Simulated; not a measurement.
Reactions of C2H7NS, SMILES `CC(N)S`.

Program: an electronic-structure code. Geometries: PBE0-D4/def2-TZVP. ΔE: electronic, gas phase. CBS: MP2 limit from def2 TZ/QZ plus the TZ coupled-cluster correction, frozen cores. This one scheme is used for every species. Functionals use def2-TZVPP. B3LYP here is the variant with VWN-RPA as its local correlation; programs differ in this. Triplets are unrestricted, without spin–orbit coupling. Elements past krypton have def2 core potentials. For Te outer-core shells are correlated without core-valence functions, which leaves a few kJ/mol of doubt a bond. One conformer a species, not always the lowest.

```csv
reaction,CCSD(T)/CBS(def2) (kJ/mol)
`CC(N)S` + H₂ → `CCS` + NH₃,?
`CC(N)S` + NH₃ → `NC(N)S` + CH₄,10
`CC(N)S` → `[CH2]` (triplet) + `NCS`,449
`CC(N)S` + `C=C(N)[TeH]` → `C=C(N)[Te]C` + `NCS`,?
`CC(N)S` + `C[SiH3]` → `NC(S)C[SiH3]` + CH₄,-4
`CC(N)S` + `N[SiH3]` → `CC(N)N[SiH3]` + H₂S,?
`CC(N)S` + `BO` → `CC(S)BO` + NH₃,-76
`CC(N)S` + H–F → `CC(N)F` + H₂S,-11
`CC(N)S` → `CNCS`,41
`CC(N)S` → `CSCN`,5
```

**Question.** Fill in the missing values. (An estimate is asked.)

**Answer.** The calculation gave: `CC(N)S` + H₂ → `CCS` + NH₃: -89.6 kJ/mol; `CC(N)S` + `C=C(N)[TeH]` → `C=C(N)[Te]C` + `NCS`: +0.5 kJ/mol; `CC(N)S` + `N[SiH3]` → `CC(N)N[SiH3]` + H₂S: +2.2 kJ/mol.

Largest T1 diagnostic: 0.014, for `BO`.

Wall-clock times of runs on species here (2 to 15 atoms): PBE0-D4/def2-TZVPP single point (21 runs), 0.05 to 17 s each; CCSD(T)/def2-TZVPP single point (21 runs), 0.1 s to 18 min each. They ran on 2 to 4 threads of various AMD EPYC, Arm Neoverse and Intel Xeon processors (where recorded). Some hosts were shared with other jobs. The program was a development build.
